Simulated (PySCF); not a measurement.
Lowest singlet excitation (eV) of eight compounds of closed-shell metals: TDA-PBE beside TDA-M06-2X, computed with PySCF for isolated molecules in the bases named; differences from unrounded values. The eight are the first of their class met in an unordered collection, after screening for sound electronic states; none was chosen by its value. Each molecule has one DFT geometry for both levels.

```tsv
molecule	basis	TDA-M06-2X	TDA-PBE	difference
Ga(F)(Br)(NH2) (BrFGaH2N), SMILES [NH2][Ga]([F])[Br]	def2-SVPD	5.72	4.56	-1.16
Al(CF3)(Cl)2 (CAlCl₂F₃), SMILES F[C]([Al]([Cl])[Cl])(F)F	def2-SVPD	6.39	5.55	-0.83
Ga(F)(OH)2(SH2) (FGaH4O2S), SMILES S.[OH][Ga]([OH])[F] (of its parts, which are bonded in the computed structure), neutral, multiplicity 1	def2-SVPD	6.79	5.47	-1.32
Al(F)(Me)2(SH2) (C₂H₈AlFS), SMILES S.[CH3][Al]([CH3])[F] (of its parts, which are bonded in the computed structure), neutral, multiplicity 1	def2-SVPD	6.40	4.78	-1.62
Al(Me)(NHMe)(OH) (C2H8AlNO), SMILES C[NH][Al]([CH3])[OH]	def2-SVPD	5.53	4.42	-1.10
Al2(mu-F)2(F)4 (Al2F6), SMILES [F][Al]([F])[F].[F][Al]([F])[F] (of the two monomers; the molecule is their bridged dimer), neutral, multiplicity 1	def2-SVPD	9.99	7.66	-2.33
CH7GaP2, SMILES [CH3][Ga]([PH2])[PH2]	def2-SVPD	4.53	4.18	-0.35
Al(F)2(OH)(AsH3) (AlAsF2H4O), SMILES [AsH3].[OH][Al]([F])[F] (of its parts, which are bonded in the computed structure), neutral, multiplicity 1	def2-SVPD	7.75	5.86	-1.89
```

TDA-PBE lies below TDA-M06-2X in 8 and above it in 0 of the eight; the mean signed difference is -1.32 and the largest -2.33 eV.
